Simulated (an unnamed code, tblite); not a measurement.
Forces on trans-[Cr(NH3)2(acac)2]+ (C10H20CrN2O4⁺) at its PBE-D4/def2-SVP geometry. The state is a quartet with charge 1.

The xTB rows come from tblite. Correlated methods freeze 21 core orbitals; core or outer-core shells of Cr are correlated, in sets that lack core-valence functions. Single mean-field runs in def2-TZVP are fitted with def2-universal-jkfit.

GFN2-xTB (tblite), largest force 1.45 eV/Å:

```xyz
37
positions Å, forces eV/Å
Cr   -0.001    0.001    0.000   -0.001    0.000    0.001
N     1.768   -1.098   -0.227    0.722   -0.452   -0.089
H     1.744   -1.732   -1.040    0.094    0.218    0.334
H     1.945   -1.673    0.609   -0.010    0.191   -0.347
H     2.571   -0.465   -0.351   -0.258   -0.293    0.038
N    -1.769    1.100    0.226   -0.722    0.449    0.090
H    -1.747    1.731    1.041   -0.092   -0.215   -0.333
H    -2.574    0.467    0.345    0.260    0.292   -0.036
H    -1.943    1.678   -0.609    0.008   -0.189    0.343
O     1.033    1.619    0.322    0.122    0.540    1.334
C     1.257    2.204    1.451   -0.241   -0.544   -0.686
C     1.975    3.522    1.363    0.250    0.465   -0.001
C     0.881    1.672    2.705    0.120   -0.110   -0.062
C     0.310    0.391    2.880   -0.162   -0.415   -0.796
C     0.059   -0.154    4.258   -0.078   -0.164    0.493
O    -0.017   -0.393    1.906    0.368    1.013    0.963
H     2.158    3.977    2.353   -0.124   -0.294   -0.572
H     2.943    3.381    0.838   -0.558    0.064    0.334
H     1.385    4.225    0.738    0.321   -0.419    0.388
H     1.119    2.255    3.604   -0.151   -0.351   -0.546
H     0.363    0.545    5.057   -0.172   -0.390   -0.493
H     0.605   -1.113    4.382   -0.290    0.578   -0.075
H    -1.019   -0.397    4.370    0.624    0.174   -0.074
O    -1.034   -1.618   -0.321   -0.120   -0.544   -1.336
C    -1.256   -2.204   -1.450    0.242    0.545    0.688
C    -1.975   -3.522   -1.362   -0.257   -0.457   -0.002
C    -0.877   -1.674   -2.705   -0.126    0.112    0.060
C    -0.309   -0.392   -2.880    0.165    0.414    0.796
C    -0.057    0.152   -4.259    0.075    0.165   -0.494
O     0.015    0.394   -1.907   -0.365   -1.017   -0.963
H    -2.136   -3.988   -2.350    0.113    0.298    0.568
H    -1.402   -4.216   -0.713   -0.308    0.410   -0.399
H    -2.956   -3.373   -0.863    0.563   -0.068   -0.317
H    -1.113   -2.259   -3.603    0.150    0.353    0.547
H    -0.353   -0.552   -5.057    0.168    0.393    0.494
H     1.019    0.403   -4.368   -0.622   -0.179    0.072
H    -0.610    1.106   -4.386    0.295   -0.576    0.077
```

PBE-D4/def2-TZVP (unnamed code), largest force 0.38 eV/Å:

```
Cr 0.000 0.001 0.000
N 0.326 -0.194 -0.021
H 0.000 0.156 0.194
H -0.042 0.129 -0.200
H -0.182 -0.150 0.021
N -0.325 0.190 0.023
H 0.001 -0.153 -0.193
H 0.185 0.149 -0.020
H 0.039 -0.125 0.197
O 0.090 0.150 0.051
C -0.054 -0.036 0.252
C 0.094 0.165 -0.065
C 0.034 -0.010 0.008
C 0.099 0.235 0.031
C -0.055 -0.113 0.154
O 0.004 -0.015 0.185
H -0.061 -0.145 -0.269
H -0.251 0.033 0.156
H 0.150 -0.188 0.180
H -0.069 -0.174 -0.267
H -0.078 -0.180 -0.237
H -0.130 0.264 -0.029
H 0.286 0.079 -0.028
O -0.094 -0.153 -0.055
C 0.059 0.035 -0.249
C -0.096 -0.159 0.063
C -0.038 0.011 -0.009
C -0.093 -0.235 -0.031
C 0.052 0.114 -0.154
O -0.006 0.013 -0.184
H 0.055 0.147 0.265
H -0.143 0.183 -0.184
H 0.251 -0.035 -0.147
H 0.069 0.176 0.269
H 0.076 0.182 0.238
H -0.285 -0.081 0.028
H 0.132 -0.262 0.030
```

B2PLYP/def2-TZVP (unnamed code), largest force 0.67 eV/Å:

```
Cr 0.000 0.001 0.000
N 0.562 -0.335 -0.045
H 0.035 0.359 0.472
H -0.081 0.305 -0.479
H -0.427 -0.371 0.058
N -0.561 0.332 0.047
H -0.033 -0.355 -0.473
H 0.430 0.370 -0.056
H 0.076 -0.302 0.475
O 0.174 0.326 0.516
C -0.160 -0.274 0.041
C 0.220 0.397 -0.116
C 0.073 0.049 0.109
C 0.064 0.130 -0.286
C -0.114 -0.239 0.384
O 0.168 0.316 0.528
H -0.115 -0.274 -0.535
H -0.521 0.040 0.314
H 0.288 -0.399 0.364
H -0.140 -0.354 -0.543
H -0.160 -0.365 -0.460
H -0.259 0.542 -0.086
H 0.579 0.171 -0.080
O -0.177 -0.329 -0.520
C 0.165 0.273 -0.038
C -0.225 -0.390 0.114
C -0.078 -0.048 -0.110
C -0.058 -0.131 0.286
C 0.110 0.239 -0.385
O -0.169 -0.319 -0.526
H 0.104 0.279 0.530
H -0.276 0.391 -0.375
H 0.525 -0.044 -0.297
H 0.139 0.356 0.545
H 0.156 0.368 0.460
H -0.578 -0.175 0.078
H 0.264 -0.539 0.089
```

Time and hardware: 3 timed runs behind this (inputs of 37 atoms), on AMD EPYC 7R13, plus one NVIDIA H100 GPU for 2 of the runs. Among them: PBE-D4/def2-TZVP single point in the unnamed code, 6 s on one NVIDIA H100 GPU, with 2 threads. The times give a sense of scale. The hosts and some GPUs were shared with other jobs. The unnamed code was a development build.
